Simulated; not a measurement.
**Molecular dynamics of AlH8NO2Si2**

Input file:

```yaml
crystal:
  periodic: [false, false, false]
  atoms:
    - { symbol: Al, position_ang: [-0.028962, -0.49861, 0.401983] }
    - { symbol: "N", position_ang: [0.139384, 0.407005, 1.919644] }
    - { symbol: H, position_ang: [-0.640918, 0.709046, 2.483044] }
    - { symbol: H, position_ang: [1.025861, 0.678627, 2.316965] }
    - { symbol: O, position_ang: [1.363121, -0.945985, -0.457704] }
    - { symbol: Si, position_ang: [2.651821, -1.450236, -1.414068] }
    - { symbol: H, position_ang: [2.200356, -2.48126, -2.406954] }
    - { symbol: H, position_ang: [3.229319, -0.286409, -2.164043] }
    - { symbol: H, position_ang: [3.726249, -2.053638, -0.558168] }
    - { symbol: O, position_ang: [-1.579083, -0.897088, -0.159666] }
    - { symbol: Si, position_ang: [-3.048442, -1.355412, -0.838281] }
    - { symbol: H, position_ang: [-3.512284, -2.654711, -0.248867] }
    - { symbol: H, position_ang: [-4.089644, -0.308349, -0.572529] }
    - { symbol: H, position_ang: [-2.913678, -1.524778, -2.323355] }
basis:
  gaussian: { orbitals: "6-31G" }
hamiltonian:
  xc: cam_b3lyp
  dispersion: d4
md:
  timestep: 4.0
  n_steps: 40
  ensemble: nve
  temperature: 300.0
  initial_velocities: maxwell_boltzmann
  seed: 544033
```

Run as:

```bash
$ dft run input.yaml --threads 2 --pin off --max-ram 3072MiB --backend cpu --events-out ev --progress --plain --runs-dir out
```

It starts from a relaxed structure.

Output, in part (warnings, step lines):

```
md step     0: t =     0.00 fs  T =   300.0 K  F+E_penalty+E_count = -28065.07408287 eV  E_kin = 0.465336 eV  conserved = -28064.60874688 eV  (27 SCF iters)
[... lines left out ...]
Error: SIGTERM received: run cancelled behind 1088 evaluations of the mean field
```

The steps, from the saved trajectory:

```csv
time (fs),T (K),potential energy less start (eV),conserved less start (meV/atom)
0,300,0.000,0.00
4,603,0.774,88.90
8,12558,8.441,1961.01
12,52514,15.843,6916.67
16,54253,13.565,6946.70
20,3488649,82.387,392373.90
24,13619519,23.379,1510601.56
28,13618999,24.076,1510593.71
32,13618818,24.134,1510577.79
36,13618794,23.903,1510558.65
40,13618898,24.209,1510592.05
44,13619230,25.202,1510699.77
48,13618867,26.201,1510730.85
52,13619450,25.354,1510734.93
56,13619354,26.278,1510790.32
60,13624096,28.057,1511442.78
64,13622629,30.777,1511474.62
68,13622351,31.060,1511463.97
72,13622118,30.995,1511433.45
76,13622246,30.259,1511395.09
80,13622162,30.687,1511416.38
84,13622195,30.791,1511427.40
88,13622163,31.044,1511441.96
92,13622478,30.650,1511448.72
96,13622955,31.974,1511596.14
100,13625831,32.682,1511965.39
104,13625518,36.225,1512183.76
108,13629494,38.852,1512811.93
112,13627998,41.030,1512801.81
```

The run was cut off at its time limit. The conserved energy changed by up to 1.5e+06 meV per atom, so the integration failed: the time step of 4 fs is too long for the fastest motions that this run met, and the later frames carry no physical meaning.

Parted: Al1–N2 1.78 → 132.74 Å, N2–H3 1.01 → 1912.24 Å, N2–H4 1.01 → 258.81 Å, Si6–H7 1.50 → 5.71 Å, Si6–H9 1.50 → 20.08 Å, Si11–H12 1.50 → 4.45 Å. It ends as AlH3O2Si2 + H + H + H + H + H + N. Pairs count as bonded within 1.25 times the sum of covalent radii (0.12 Å more for H–H).

Last frame:

```xyz
14
Properties=species:S:1:pos:R:3
Al -0.408 -0.754 -0.394
N -124.084 -43.193 -23.292
H 1632.608 606.203 362.691
H 110.509 35.348 52.745
O 1.341 -1.460 -1.182
Si 2.831 -1.080 -1.925
H 4.548 -5.071 -5.629
H 3.619 0.102 -1.334
H 12.876 -13.113 10.618
O -1.879 -1.460 -1.065
Si -3.605 -1.530 -1.165
H -4.996 -4.678 1.651
H -4.270 -0.327 -0.793
H -3.916 -2.071 -2.588
```

Run time: 19 min on 2 threads of Arm Neoverse V1, with other jobs on the host, peak memory 0.33 GiB.
